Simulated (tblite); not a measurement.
Compound: C₄H₁₅FGeSi₂.
SMILES with atom numbers: `[CH3:1][C:2]([CH3:3])([CH3:4])[Ge@@H:5]([SiH3:6])[SiH2:7][F:8]` (hydrogens: H9, H10, H11 on C1; H12, H13, H14 on C3; H15, H16, H17 on C4; H18 on Ge5; H19, H20, H21 on Si6; H22, H23 on Si7)

Computed with GFN2-xTB (tblite), gas phase: L-BFGS steps from a force-field or distance-geometry start until the largest atomic force falls under 0.01 eV/Å.

At the end of the run (lengths in Å): Si7–F8 1.616, C2–Ge5 2.028, Ge5–Si6 2.363, Ge5–Si7 2.349, C1–H10 1.091, C4–H15 1.089, C3–H14 1.091, Si6–Ge5–Si7 121.4°, Ge5–Si7–F8 106.5°, C2–Ge5–Si7 108.2°, C1–C2–C3 109.5°, C1–C2–Ge5–Si6 -66°, C2–Ge5–Si7–F8 -154°, H18–Ge5–Si7–F8 98°, H22–Si7–Ge5–C2 91°.

Problem. These geometries were met on the way; a selection of coordinates is given. Order them by energy above the end point, lowest first.
A. Si7–F8 1.603, C2–Ge5 2.020, Ge5–Si6 2.315, Ge5–Si7 2.319, C1–H10 1.085, C4–H15 1.086, C3–H14 1.083, Si6–Ge5–Si7 109.4°, Ge5–Si7–F8 109.2°, C2–Ge5–Si7 110.5°, C1–C2–C3 110.5°, C1–C2–Ge5–Si6 -60°, C2–Ge5–Si7–F8 180°, H18–Ge5–Si7–F8 62°, H22–Si7–Ge5–C2 59°
B. Si7–F8 1.614, C2–Ge5 2.017, Ge5–Si6 2.334, Ge5–Si7 2.319, C1–H10 1.092, C4–H15 1.090, C3–H14 1.095, Si6–Ge5–Si7 112.3°, Ge5–Si7–F8 107.4°, C2–Ge5–Si7 107.1°, C1–C2–C3 109.1°, C1–C2–Ge5–Si6 -60°, C2–Ge5–Si7–F8 180°, H18–Ge5–Si7–F8 67°, H22–Si7–Ge5–C2 64°
C. Si7–F8 1.692, C2–Ge5 1.968, Ge5–Si6 2.317, Ge5–Si7 2.323, C1–H10 1.123, C4–H15 1.120, C3–H14 1.116, Si6–Ge5–Si7 108.2°, Ge5–Si7–F8 109.2°, C2–Ge5–Si7 110.5°, C1–C2–C3 111.1°, C1–C2–Ge5–Si6 -59°, C2–Ge5–Si7–F8 180°, H18–Ge5–Si7–F8 60°, H22–Si7–Ge5–C2 60°
D. Si7–F8 1.616, C2–Ge5 2.029, Ge5–Si6 2.322, Ge5–Si7 2.302, C1–H10 1.091, C4–H15 1.088, C3–H14 1.092, Si6–Ge5–Si7 111.3°, Ge5–Si7–F8 107.9°, C2–Ge5–Si7 108.6°, C1–C2–C3 109.6°, C1–C2–Ge5–Si6 -61°, C2–Ge5–Si7–F8 180°, H18–Ge5–Si7–F8 65°, H22–Si7–Ge5–C2 62°
E. Si7–F8 1.616, C2–Ge5 2.024, Ge5–Si6 2.364, Ge5–Si7 2.347, C1–H10 1.089, C4–H15 1.089, C3–H14 1.088, Si6–Ge5–Si7 113.0°, Ge5–Si7–F8 106.3°, C2–Ge5–Si7 108.2°, C1–C2–C3 109.8°, C1–C2–Ge5–Si6 -62°, C2–Ge5–Si7–F8 180°, H18–Ge5–Si7–F8 67°, H22–Si7–Ge5–C2 64°

Solution. E (0.034 eV), B (0.060 eV), D (0.104 eV), A (0.176 eV), C (0.384 eV).

```
step  E above end (eV)  rms distance from the end, all atoms (Å)  largest force (eV/Å)  rms shift of all bonds from the end (Å)
  12             0.034                                     0.306                 0.241                                    0.002
   7             0.060                                     0.311                 0.376                                    0.009
   5             0.104                                     0.316                 0.397                                    0.015
   2             0.176                                     0.323                 0.772                                    0.014
   0             0.384                                     0.328                 1.829                                    0.028
```

Rows stand in the order of the answer.

The GFN2-xTB geometry optimisation behind this (23 atoms in its input) took 2.4 s on one thread of Arm Neoverse N1, with a peak memory of 0.18 GiB. The host was shared with other jobs, which can slow a run.
